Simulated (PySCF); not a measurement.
# How methods differ on the ionisation energy of Ds⁸⁶⁺

Ds⁸⁶⁺ [Ar] 3d6 [3d3/2^4 3d5/2^2, M_J = 4] → Ds⁸⁷⁺ [Ar] 3d5 [3d3/2^4 3d5/2^1, M_J = 5/2], as a difference of total energies. Calculation: PySCF 2.14, in an uncontracted even-tempered set (14 s from 38 bohr⁻², ratio 2.8; 13 p from 50 bohr⁻², ratio 2.8; 8 d from 50 bohr⁻², ratio 2.8; 3 f from 160 bohr⁻², ratio 3); the two-component X2C-1e Hamiltonian. Correlated levels: [Ne] frozen; the 58 highest virtual spinors dropped. "Screened" scales the spin-orbit matrix elements by Boettger's factors to mimic the two-electron term; Breit and QED terms are absent.

| method | ionisation energy (eV) |
| --- | --- |
| GHF (spin-free) | 12758.2 |
| GMP2 (spin-free) | 12759.3 |
| GHF (screened spin-orbit) | 12600.7 |
| GMP2 (screened spin-orbit) | 12600.6 |

Breit and QED terms and the two-electron picture change are absent.

The spin-free rows relax to the high-spin LS determinant and lack the spin-orbit shift.

The labels give the starting determinants; with spin-orbit coupling the two ends relaxed to ⟨J²⟩ = 20.00, ⟨L²⟩ = 14.46, ⟨S²⟩ = 2.90 and ⟨J²⟩ = 8.75, ⟨L²⟩ = 7.75, ⟨S²⟩ = 2.82.

For comparison: 12600 ± 240 eV (theoretical estimate listed by NIST; NIST Atomic Spectra Database, ionization energies).
